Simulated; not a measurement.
Trial structure: Al2H4O3 (intended: SMILES [OH][Al]([OH])[O][AlH2]), positions of Al2 and O4 exchanged.

```xyz
9

O     -1.5865     1.6721     0.5392
Al     0.6297     0.1300    -1.1769
O     -1.6331    -1.5276     0.2008
O     -0.9410     0.1165    -0.2093
Al     2.0679    -0.2534    -0.0885
H     -2.1392     2.0912    -0.1811
H     -2.2177    -1.4151     0.9791
H      2.6826    -1.7267    -0.2638
H      3.1373     0.9130     0.2006
```
Charge 0, spin multiplicity 1.

Level of theory: B3LYP (VWN5)/def2-TZVP, restricted.

After 39 energy evaluations the energy has fallen by 266.3 kcal/mol and it rearranges. Against the start: Newly counted as bonds: O1–Al2 (3.20 → 1.69 Å), O3–O4 (1.83 → 1.48 Å), O3–Al5 (3.92 → 2.07 Å). The end point (C1): minimum.

Final geometry:
```xyz
9

O     -1.2317     2.4321    -0.8464
Al    -0.3293     1.0810    -0.3700
O     -0.2726    -1.2315     0.7664
O     -1.3169    -0.2482     0.4058
Al     1.5571    -0.5477     0.0817
H     -2.1677     2.6040    -0.7350
H     -0.6148    -2.0381     0.3512
H      1.9001    -1.6452    -1.0164
H      2.4758    -0.4064     1.3629
```

Another start of this set ends 143.2 kcal/mol lower at this level (the intended structure, SMILES [OH][Al]([OH])[O][AlH2]; Cs). On the way the run lingered on a plateau 5.86 kcal/mol above its end. Bonds are judged by distance (1.2 times the sum of covalent radii, 1.32 for bridging hydrogen, 1.5 where pieces are held stiffly; atoms across a flat four-ring of two O, N, S or halogen bridges, and doubly bridged s-block atoms, are not joined).
